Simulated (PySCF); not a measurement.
**Ionisation energy of Th⁴⁸⁺ by level of theory**

Th⁴⁸⁺ [Kr] 4d6 [4d3/2^4 4d5/2^2, M_J = 4] → Th⁴⁹⁺ [Kr] 4d5 [4d3/2^4 4d5/2^1, M_J = 5/2], as a difference of total energies. Calculation: PySCF 2.14, in an uncontracted even-tempered set (16 s from 6.8 bohr⁻², ratio 2.8; 14 p from 8.9 bohr⁻², ratio 2.8; 9 d from 8.9 bohr⁻², ratio 2.8; 3 f from 36 bohr⁻², ratio 3); the two-component X2C-1e Hamiltonian. Correlated levels: [Ar] 3d10 frozen; the 90 highest virtual spinors dropped. "Screened" scales the spin-orbit matrix elements by Boettger's factors to mimic the two-electron term; Breit and QED terms are absent.

| method | ionisation energy (eV) |
| --- | --- |
| GHF (spin-free) | 2680.6 |
| GMP2 (spin-free) | 2681.0 |
| GHF (screened spin-orbit) | 2668.7 |
| GMP2 (screened spin-orbit) | 2668.4 |

Breit and QED terms and the two-electron picture change are absent.

The spin-free rows relax to the high-spin LS determinant and lack the spin-orbit shift.

The labels give the starting determinants; with spin-orbit coupling the two ends relaxed to ⟨J²⟩ = 20.00, ⟨L²⟩ = 13.52, ⟨S²⟩ = 2.90 and ⟨J²⟩ = 8.75, ⟨L²⟩ = 6.97, ⟨S²⟩ = 2.79.

For comparison: 2669 ± 4 eV (theoretical estimate listed by NIST; NIST Atomic Spectra Database, ionization energies).
